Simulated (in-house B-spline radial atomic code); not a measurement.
Successive ionisation energies of meitnerium; each step leads to the configuration of the next row (after the last: [Kr] 4d4). Dirac energy differences include first-order Breit, QED and recoil terms. NIST's values go from ground level to ground level; the uncertainty of those that are theory runs from under 0.1 % in few-electron ions to several per cent in heavy many-electron ones. Computed with a radial B-spline atomic code at the basis-set limit: Dirac-Hartree-Fock, average of the configuration, finite nuclei.

For ions that NIST doesn't list, the configuration is carried over from the isoelectronic series.

| ion | configuration | ionisation energy (eV) | tabulated value (eV) | tabulated kind | computed minus tabulated (eV) | highest orbital | largest mean radius (bohr) |
| --- | --- | --- | --- | --- | --- | --- | --- |
| Mt51+ | [Kr] 4d10 4f12 | 2924.6 | - | - | - | 4f7/2 | 0.26925 |
| Mt52+ | [Kr] 4d10 4f11 | ? | - | - | - | ? | ? |
| Mt53+ | [Kr] 4d10 4f10 | 3105.4 | - | - | - | 4f7/2 | 0.26704 |
| Mt54+ | [Kr] 4d10 4f9 | 3197.3 | - | - | - | 4f7/2 | 0.26596 |
| Mt55+ | [Kr] 4d10 4f8 | 3290.2 | - | - | - | 4f7/2 | 0.26488 |
| Mt56+ | [Kr] 4d10 4f7 | 3384.2 | - | - | - | 4f7/2 | 0.2638 |
| Mt57+ | [Kr] 4d10 4f6 | 3479.1 | - | - | - | 4f7/2 | 0.26273 |
| Mt58+ | [Kr] 4d10 4f5 | 3575.1 | - | - | - | 4f7/2 | 0.26165 |
| Mt59+ | [Kr] 4d10 4f4 | 3672.1 | - | - | - | 4f7/2 | 0.26058 |
| Mt60+ | [Kr] 4d10 4f3 | 3770.1 | - | - | - | 4f7/2 | 0.25951 |
| Mt61+ | [Kr] 4d10 4f2 | ? | - | - | - | ? | ? |
| Mt62+ | [Kr] 4d10 4f1 | 3969.0 | - | - | - | 4f7/2 | 0.25738 |
| Mt63+ | [Kr] 4d10 | ? | ? | tabulated theory | ? | ? | ? |
| Mt64+ | [Kr] 4d9 | 4608.5 | 4551 | tabulated theory | 58 | 4d5/2 | 0.25542 |
| Mt65+ | [Kr] 4d8 | 4701.2 | 4640 | tabulated theory | 61 | 4d5/2 | 0.25453 |
| Mt66+ | [Kr] 4d7 | 4794.5 | 4740 | tabulated theory | 55 | 4d5/2 | 0.25365 |
| Mt67+ | [Kr] 4d6 | 4888.4 | 4830 | tabulated theory | 58 | 4d5/2 | 0.25277 |
| Mt68+ | [Kr] 4d5 | 4983.0 | 4920 | tabulated theory | 63 | 4d5/2 | 0.25189 |

**Question.** Fill in the row of Mt52+.

**Answer.** ionisation energy (eV): 3014.5; highest orbital: 4f7/2; largest mean radius (bohr): 0.26812.

**Question.** Fill in the row of Mt61+.

**Answer.** ionisation energy (eV): 3869.0; highest orbital: 4f7/2; largest mean radius (bohr): 0.25844.

**Question.** Fill in the row of Mt63+.

**Answer.** ionisation energy (eV): 4516.5; tabulated value (eV): 4464; computed minus tabulated (eV): 52; highest orbital: 4d5/2; largest mean radius (bohr): 0.25632.

Where a p, d or f electron is removed, the computed value is a mean over both j, so it misses the tabulated one by a part of the spin-orbit splitting; averaging over terms and missing correlation add to the gap, relatively most at low charge.

Cost: 19 timed runs behind this needed 0.53 to 1.4 s of wall time each (median 0.73 s), on one thread (processor not recorded).
